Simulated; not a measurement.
Z-matrix (Å, degrees):
```
Si
Si 1 2.3489
Si 1 2.3509 2 108.72
Si 1 2.3513 2 109.30 3 119.76
Si 1 2.3514 2 109.45 3 -119.96
Si 2 2.3579 1 110.08 3 60.95
H 6 1.5112 2 108.85 1 179.21
Si 4 2.3581 1 109.39 2 -59.08
H 8 1.5118 4 108.87 1 179.55
Si 4 2.3583 1 109.26 2 -179.32
H 10 1.5116 4 108.93 1 179.81
Si 8 2.3585 9 109.81 4 -123.41
H 12 1.5036 8 112.59 9 50.75
H 12 1.5107 13 107.99 8 118.36
Si 3 2.3586 1 109.12 2 -179.96
H 15 1.5116 3 109.02 1 179.69
Si 4 2.3587 1 109.55 2 60.77
H 17 1.5116 4 108.85 1 179.44
Si 5 2.3588 1 109.11 2 -179.97
H 19 1.5117 5 109.00 1 179.82
Si 3 2.3588 1 109.35 2 59.97
H 21 1.5117 3 108.70 1 179.52
Si 2 2.3588 1 109.38 3 -179.50
H 23 1.5147 2 108.64 1 179.44
Si 5 2.3590 1 109.53 2 60.03
H 25 1.5117 5 108.67 1 179.45
Si 3 2.3591 1 109.52 2 -59.91
H 27 1.5117 3 108.65 1 -179.98
Si 23 2.3591 24 109.78 2 -123.47
H 29 1.5035 23 112.53 24 49.84
H 29 1.5108 30 107.94 23 118.39
Si 5 2.3593 1 109.34 2 -59.85
H 32 1.5117 5 108.84 1 179.65
Si 6 2.3594 7 109.96 2 -122.99
H 34 1.5035 6 112.60 7 49.48
H 34 1.5109 35 107.94 6 118.45
Si 17 2.3596 18 109.70 4 -123.38
H 37 1.5040 17 112.61 18 49.42
H 37 1.5109 38 107.81 17 118.36
Si 6 2.3596 7 109.93 2 124.44
H 40 1.5040 6 112.76 7 -49.42
H 40 1.5110 41 107.81 30 -177.30
Si 27 2.3597 28 109.74 3 -123.33
H 43 1.5038 27 112.59 28 49.79
H 43 1.5109 44 107.88 27 118.22
Si 32 2.3598 33 109.70 5 -123.44
H 46 1.5037 32 112.47 33 50.08
H 46 1.5109 47 107.90 32 118.23
Si 15 2.3601 16 109.72 3 -123.75
H 49 1.5037 15 112.62 16 49.87
H 49 1.5109 50 107.87 13 -178.80
Si 10 2.3602 11 109.73 4 -123.37
H 52 1.5039 10 112.52 11 49.82
H 52 1.5109 53 107.86 47 -177.94
Si 19 2.3603 20 109.69 5 -123.40
H 55 1.5038 19 112.49 20 49.78
H 55 1.5109 56 107.86 44 -178.33
Si 8 2.3633 9 109.68 4 124.23
H 58 1.5054 8 112.15 9 -50.02
H 58 1.5114 59 107.41 38 -176.64
Si 21 2.3633 22 109.00 3 -123.61
H 61 1.5034 21 112.26 22 49.86
H 61 1.5105 62 108.16 35 -177.73
Si 61 2.3558 62 112.77 35 -58.83
O 64 1.7012 61 107.41 62 -48.02
H 65 0.9750 64 113.57 61 178.77
```
Charge 0, multiplicity 1.

Question: Predict the total energy, HOMO–LUMO gap, vertical electron affinity (Delta-SCF), HOMO and LUMO from PBE0-D3(BJ)/def2-SVP // PBE-D3(BJ)/def2-SVP run with an electronic-structure code.

Answer: 
```
Item                                            Value
--------------------------------------  -------------
total energy                            -230930.81 eV
HOMO–LUMO gap                                 5.18 eV
vertical electron affinity (Delta-SCF)        0.99 eV
HOMO                                         -7.04 eV
LUMO                                         -1.86 eV
```
